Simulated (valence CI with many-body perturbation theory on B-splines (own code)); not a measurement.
A CI+MBPT run for Sg XXXVI

Calculated by valence CI with perturbative core correlation (CI+MBPT): three valence electrons over a frozen Dirac-Fock core [Xe] 4f14, a basis of 7 s, 7 p, 8 d, 6 f, 4 g, 1 h functions for each j, with the one-electron correlation potential Σ1 (screened to all orders), the two-electron term Σ2, the three-electron term Σ3, Breit, model QED; selected single and double excitations, second order for the rest, scaled by the run's own slope (own B-spline code, finite nucleus).

Command, and the settings that its task file holds:

```sh
python run_cv.py task.json out
```

```
atom Sg  Z=106  mass_number=269  rms_radius_fm=5.9666
core [Xe] 4f14
valence 5d3
avg = 1
basis = M
beyond = 1
breit = 1
cap = 32000
capref = 2200
cscale = 1
de = 0.0
dress = 0
eps = 2e-08
extrap = 1
h = 0.27
hh = 1
l2 = 3
lcore = 6
maxit = 60
n2 = 5
natural = 1
nlev = 190
nno = [4, 4, 5, 4, 3, 1]
nroot = 40
nsp = [3, 3, 3, 2, 1, 0]
pt2 = 1
qed = 1
rpa = 1
s1 = 1
s2 = 1
s3 = 1
screen = 1
tol = 2e-05
whole = 1
```

Question: Roughly how long does this run take on one core of Intel(R) Xeon(R) Processor @ 2.30GHz, and how much memory?

Answer: 57 s on 1 thread of Intel(R) Xeon(R) Processor @ 2.30GHz, on a shared host, peak memory 0.6 GiB.

Log. The first blocks belong to the next ion, which gives the ionisation energy. Fields: 2J, parity (1 odd), roots, reference size, generating configurations, candidates as configurations/state functions, variational space P, stored matrix elements, Davidson steps; e2 is the range of second-order energies in hartree. The first line gives the box (bohr), its intervals, the orbitals and the steps of their self-consistent field. Window is the range of levels sought, series limit the energy at which the first omitted orbital would enter, core excitation an estimate of the first excitation out of the core, left out the lowest levels not solved, and shifts from estimates the range by which levels moved from their first estimate, all in cm⁻¹.

```
rmax 5.2 intervals 58 orbitals 59 references ['5d3', '5d2 5f', '5d2 6s', '5d2 6p', '5d 5f2'] scf 3 t 1.3
2J=4 par=0 roots 2 ref 43 generators 2 cand 639/639 P 506/506 nnz 0 it 0
2J=4 par=0 roots 2 ref 43 generators 5 cand 176/176 P 597/597 nnz 0 it 0
   second order: generators 9 cand 85/85 e2 -0.00000 -0.00000
2J=0 par=0 roots 2 ref 16 generators 3 cand 204/204 P 214/214 nnz 0 it 0
2J=0 par=0 roots 2 ref 16 generators 4 cand 6/6 P 219/219 nnz 0 it 0
   second order: generators 8 cand 1/1 e2 -0.00000 -0.00000
reference levels 1493, estimated 119, window 1866719 1/cm; series limit 5233563, core excitation 1166699
2J=3 par=0 roots 6 ref 101 generators 8 cand 1983/4634 P 1660/3974 nnz 3.5e+06 it 4
2J=3 par=0 roots 6 ref 101 generators 14 cand 3447/8304 P 1995/4709 nnz 4.4e+06 it 4
   second order: generators 26 cand 4892/11497 e2 -0.00001 -0.00000
2J=5 par=0 roots 6 ref 120 generators 6 cand 2301/6343 P 1665/4678 nnz 4.9e+06 it 4
2J=5 par=0 roots 6 ref 120 generators 12 cand 3673/9706 P 2044/5660 nnz 6.5e+06 it 4
   second order: generators 24 cand 4624/12919 e2 -0.00001 -0.00000
2J=7 par=0 roots 4 ref 110 generators 4 cand 1396/3537 P 1546/4397 nnz 4.5e+06 it 4
2J=7 par=0 roots 4 ref 110 generators 10 cand 2921/8191 P 1874/5347 nnz 6.2e+06 it 5
   second order: generators 18 cand 4623/13855 e2 -0.00001 -0.00000
2J=9 par=0 roots 4 ref 91 generators 5 cand 1006/2562 P 1631/4140 nnz 3.9e+06 it 4
2J=9 par=0 roots 4 ref 91 generators 11 cand 2400/6807 P 1927/4921 nnz 5.1e+06 it 4
   second order: generators 25 cand 5144/15367 e2 -0.00001 -0.00000
2J=1 par=0 roots 3 ref 57 generators 5 cand 602/866 P 1496/2358 nnz 0 it 3
2J=1 par=0 roots 3 ref 57 generators 12 cand 2730/4265 P 1748/2769 nnz 1.5e+06 it 5
   second order: generators 19 cand 4545/7161 e2 -0.00001 -0.00000
2J=11 par=0 roots 1 ref 59 generators 1 cand 754/1841 P 739/1936 nnz 0 it 4
2J=11 par=0 roots 1 ref 59 generators 2 cand 1919/5347 P 927/2468 nnz 0 it 4
   second order: generators 6 cand 3204/9484 e2 -0.00001 -0.00001
2J=7 par=1 roots 6 ref 165 generators 6 cand 2537/7940 P 1598/5457 nnz 5.3e+06 it 4
2J=7 par=1 roots 6 ref 165 generators 11 cand 3175/10330 P 2303/7669 nnz 9.8e+06 it 5
   second order: generators 18 cand 3707/11207 e2 -0.00002 -0.00000
2J=9 par=1 roots 5 ref 141 generators 6 cand 2251/6723 P 1599/4995 nnz 4.5e+06 it 4
...
2J=11 par=1 roots 3 ref 105 generators 5 cand 1316/3445 P 1843/5283 nnz 5e+06 it 3
   second order: generators 14 cand 3452/9998 e2 -0.00001 -0.00001
2J=13 par=1 roots 3 ref 66 generators 4 cand 1022/2565 P 1372/3255 nnz 2e+06 it 3
2J=13 par=1 roots 3 ref 66 generators 5 cand 1428/3962 P 1674/4097 nnz 3.1e+06 it 3
   second order: generators 14 cand 2956/8297 e2 -0.00001 -0.00000
2J=15 par=1 roots 1 ref 37 generators 2 cand 506/1184 P 802/1629 nnz 0 it 3
2J=15 par=1 roots 1 ref 37 generators 2 cand 329/760 P 936/1947 nnz 0 it 4
   second order: generators 7 cand 1583/3778 e2 -0.00000 -0.00000
left out: unestimated 2724319, estimated 1987600, shifts from estimates -15 to 7
operators 6.2
```

The Davidson iterations converged.

The last digits are not significant, and no measured levels were compared; by estimate large intervals hold to a few tenths of a per cent, small ones and those within an open d or f shell to about a per cent. The list stops below the first excitations out of the core.

| Property | Result |
| --- | --- |
| Valence energy | -134.9991 hartree |
| Ionisation energy | 1182.9 eV (NIST: 1181 ± 5 eV (theoretical)) |
| Reference configurations for the orbitals | 5d3, 5d2 5f, 5d2 6s, 5d2 6p, 5d 5f2 |
| Radial orbitals | 59 |
| Box radius | 5.235 bohr |
| Largest variational space | 7669 |
| Lowest levels | (5d3/2^3) J=3/2 0, (5d3/2^2 5d5/2) J=5/2 [a] 209760, (5d3/2^2 5d5/2) J=3/2 222310, (5d3/2^2 5d5/2) J=7/2 235410, (5d3/2^2 5d5/2) J=9/2 235420, (5d3/2^2 5d5/2) J=1/2 235430, (5d3/2^2 5d5/2) J=5/2 [b] 290350, (5d3/2 5d5/2^2) J=7/2 [a] 440790, (5d3/2 5d5/2^2) J=9/2 453590, (5d3/2 5d5/2^2) J=3/2 [a] 462490, (5d3/2 5d5/2^2) J=1/2 469480, (5d3/2 5d5/2^2) J=5/2 [a] 470720, (5d3/2 5d5/2^2) J=11/2 476180, (5d3/2 5d5/2^2) J=5/2 [b] 494160 cm⁻¹ |

Levels are named by their leading jj configuration (3d3/2^4 stands for four electrons in 3d with j = 3/2), which in mixed levels can hold well under half, so a name can repeat and another be missing. Letters in brackets count levels of one name in rising energy.
